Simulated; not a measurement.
C12H10HfN2⁻, that is HfCp2(CN)2 with one electron more, relaxed as a doublet with UKS PBE-D4/def2-SVP, starting from the PBE-D4/def2-SVP geometry of the neutral singlet. Force threshold 0.03 eV/Å.

In the def2 sets Hf takes a core potential; there is no spin–orbit coupling. The highest occupied level of the relaxed charge -1 doublet lies above zero (up to 0.68 eV). By energy differences its removal costs 1.55 eV (each at its own geometry, to the charge 0 singlet, at PBE0-D4/def2-TZVP). The relaxation made no stability test and no search for a lower SCF solution. No other spin state of charge -1 was run.

Start:

Cartesian coordinates in Å:
```
Hf 0.252 -0.197 -0.256
C 0.275 1.147 1.862
C 1.348 1.641 1.066
C 2.327 0.605 0.952
C 1.856 -0.529 1.672
C 0.578 -0.202 2.223
H -0.621 1.707 2.156
H 1.416 2.638 0.613
H 3.267 0.673 0.391
H 2.372 -1.491 1.775
H -0.047 -0.867 2.834
C -2.204 -0.114 0.171
C -2.012 -1.254 -0.663
C -1.553 -0.797 -1.935
C -1.489 0.627 -1.900
C -1.875 1.053 -0.594
H -2.568 -0.127 1.205
H -2.166 -2.300 -0.375
H -1.282 -1.434 -2.786
H -1.176 1.277 -2.725
H -1.943 2.093 -0.251
C 1.457 0.663 -1.930
N 2.106 1.108 -2.810
C 0.719 -2.383 -0.320
N 0.961 -3.536 -0.375
```

| step | energy (eV) | largest force component (eV/Å) | SCF passes |
| --- | --- | --- | --- |
| 1 | -16866.8352 | 0.723 | 28 |
| 2 | -16866.9164 | 0.362 | 30 |
| 3 | -16866.9352 | 0.094 | 28 |
| 4 | -16866.9369 | 0.030 | 24 |
| 5 | -16866.9382 | 0.029 | 23 |
| 6 | -16866.9409 | 0.132 | 27 |
| 7 | -16866.9426 | 0.124 | 27 |
| 8 | -16866.9437 | 0.104 | 27 |
| 9 | -16866.9462 | 0.103 | 28 |
| 10 | -16866.9501 | 0.098 | 28 |
| 11 | -16866.9545 | 0.064 | 28 |
| 12 | -16866.9556 | 0.209 | 29 |
| 13 | -16866.9603 | 0.096 | 28 |
| 14 | -16866.9622 | 0.012 | 24 |
| 15 | -16866.9644 | 0.047 | 28 |
| 16 (rejected) | -16866.9601 | 0.190 | 29 |
| 17 | -16866.9657 | 0.036 | 28 |
| 18 | -16866.9660 | 0.043 | 25 |
| 19 | -16866.9665 | 0.033 | 24 |
| 20 | -16866.9668 | 0.014 | 24 |

Force components are those of the run's own axes.

End:

Cartesian coordinates in Å:
```
Hf 0.2019 -0.1156 -0.2157
C 0.1982 0.8127 2.0633
C 1.1873 1.5628 1.3399
C 2.2746 0.6739 1.0540
C 1.9631 -0.6037 1.5892
C 0.6766 -0.5346 2.2085
H -0.7314 1.2140 2.4833
H 1.1378 2.6247 1.0703
H 3.1677 0.9240 0.4702
H 2.5741 -1.5076 1.4858
H 0.1608 -1.3599 2.7148
C -2.1889 0.3868 0.0675
C -2.1292 -0.9970 -0.3151
C -1.6823 -1.0471 -1.6752
C -1.4636 0.2812 -2.1258
C -1.7672 1.1795 -1.0548
H -2.5521 0.7725 1.0272
H -2.3954 -1.8607 0.3063
H -1.4845 -1.9597 -2.2491
H -1.0668 0.5682 -3.1063
H -1.7032 2.2739 -1.0952
C 1.4555 0.8431 -1.8365
N 2.0773 1.4354 -2.6526
C 0.8934 -2.2174 -0.6884
N 1.1961 -3.3490 -0.8655
```

By distances, no bond broke or formed. The bond that changes most is Hf1–C2, from 2.51 to 2.46 Å (atoms count from 1).

The force fell under the threshold at step 5, but the optimiser went on and released 0.029 eV more. No frequencies were taken in this run, so the end may be a saddle point.

Hardware: 2 threads of AMD EPYC 7R13 on a shared host and a share (18 GiB) of an NVIDIA H100 80GB HBM3. Wall time 54 s.
